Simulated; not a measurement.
Species: Nd4+. Configuration: [Xe] 4f2 (the NIST ground configuration).

Method: Dirac Kohn-Sham, PBE, spin-unpolarised, spherical densities, point nucleus; open shells fill j = l - 1/2 first; computed with a radial shooting solver on a logarithmic mesh with Libxc functionals.

Energy parts (hartree):
total: -9626.9931
kinetic: 10383.9156
electron-nucleus: -23420.1138
Hartree: 3630.5496
exchange-correlation: -221.3446

Orbitals (lengths in bohr, moments of r in powers of bohr):
orbital  occ.  eigenvalue (hartree)      <r^2>      <r^4>   <1/r>
1s1/2       2             -1595.418  0.0007598  1.526e-06   66.06
2s1/2       2             -259.5283    0.01197  0.0002480   15.63
2p1/2       2             -245.6049   0.008752  0.0001552   15.61
2p3/2       4             -226.4965    0.01000  0.0001968   14.03
3s1/2       2             -57.86010    0.08096   0.009929   5.664
3p1/2       2             -51.91950    0.07599   0.009168   5.577
3p3/2       4             -48.10616    0.08335    0.01096   5.181
3d3/2       4             -37.76702    0.06763   0.008224   5.050
3d5/2       6             -36.94337    0.06971   0.008693   4.950
4s1/2       2             -13.02725     0.4127     0.2472   2.363
4p1/2       2             -10.77920     0.4376     0.2855   2.260
4p3/2       4              -9.94090     0.4769     0.3389   2.129
4d3/2       4              -6.23980     0.5549     0.4967   1.917
4d5/2       6              -6.08963     0.5702     0.5243   1.885
4f5/2       2              -1.83601      1.005      2.257   1.415
4f7/2       0              -1.81708      1.021      2.331   1.404
5s1/2       2              -3.04759      2.188      6.871  0.9546
5p1/2       2              -2.39393      2.640      10.21  0.8617
5p3/2       4              -2.25565      2.874      12.08  0.8186

The highest occupied level is 4f5/2 at -49.960 eV. Summed over all electrons, <r^2> = 33.83 bohr^2, which gives a Langevin (diamagnetic) susceptibility term of -26.8 x 10^-6 cm^3/mol.

The run behind this took 0.2 s of wall time on one thread (processor not recorded).
